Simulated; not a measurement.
C5H7F3O5Ti, SMILES `CC1=CC(C(F)(F)F)=[O+][Ti-]([OH])([OH])([OH])[O]1`. Total charge 0; spin multiplicity 1. The geometry is a stationary point of PBE0-D4/def2-TZVP. It is one conformer, not always the lowest.

```xyz
21

C     1.057    0.609    2.813
C     0.575    0.346    1.426
C     1.147    1.016    0.327
C     0.688    0.756   -0.942
C     1.310    1.485   -2.137
F     1.837    0.604   -2.989
F     2.275    2.331   -1.776
F     0.378    2.180   -2.789
O    -0.229   -0.046   -1.280
Ti   -1.445   -1.304   -0.208
O    -2.961   -0.736    0.594
O    -2.086   -1.691   -1.852
O    -0.927   -2.955    0.317
O    -0.350   -0.491    1.294
H     1.853    1.350    2.843
H     0.214    0.945    3.421
H     1.409   -0.330    3.247
H     1.941    1.729    0.479
H    -3.802   -0.773    0.131
H    -1.787   -1.308   -2.679
H    -1.096   -3.718   -0.240
```

Task: What is the dipole moment at ωB97M-V/def2-TZVPP? (Best estimate.)

Result: Computed: 1.78 D, with components (1.13, 0.91, 1.02) D in this frame, pointing from negative to positive charge.

Task: And with PBE, r2SCAN, B3LYP? (Best estimate.)

Result: the program gave: PBE 1.54 D, r2SCAN 1.67 D, B3LYP 1.78 D.

Task: Give the Mulliken charges with ωB97M-V, B3LYP, r2SCAN in def2-TZVPP. (Estimate.)

Result: the program gave:
```csv
atom,ωB97M-V,B3LYP,r2SCAN
C1,-0.27,-0.24,-0.13
C2,0.37,0.37,0.43
C3,-0.29,-0.32,-0.34
C4,0.27,0.27,0.33
C5,0.48,0.52,0.50
F6,-0.15,-0.17,-0.16
F7,-0.16,-0.17,-0.17
F8,-0.15,-0.17,-0.16
O9,-0.36,-0.37,-0.39
Ti10,0.72,0.82,0.80
O11,-0.41,-0.45,-0.45
O12,-0.40,-0.43,-0.44
O13,-0.41,-0.45,-0.45
O14,-0.27,-0.28,-0.30
H15,0.10,0.09,0.05
H16,0.13,0.12,0.08
H17,0.13,0.12,0.08
H18,0.12,0.13,0.10
H19,0.19,0.20,0.21
H20,0.19,0.20,0.22
H21,0.19,0.20,0.21
```

B3LYP here is the variant with VWN-RPA as its local correlation; programs differ in this.

Wall-clock times of runs on this molecule (21 atoms): PBE0-D4/def2-TZVPP single point, 2.5 s; B97M-V/def2-TZVPP single point, 3.4 s; wB97M-V/def2-TZVPP single point, 4.6 s; PBE0-D4/def2-TZVP relaxation, 28 s. They ran on one NVIDIA H100 GPU, with 11 threads of AMD EPYC 7R13. The hosts were shared, and the program was a development build.
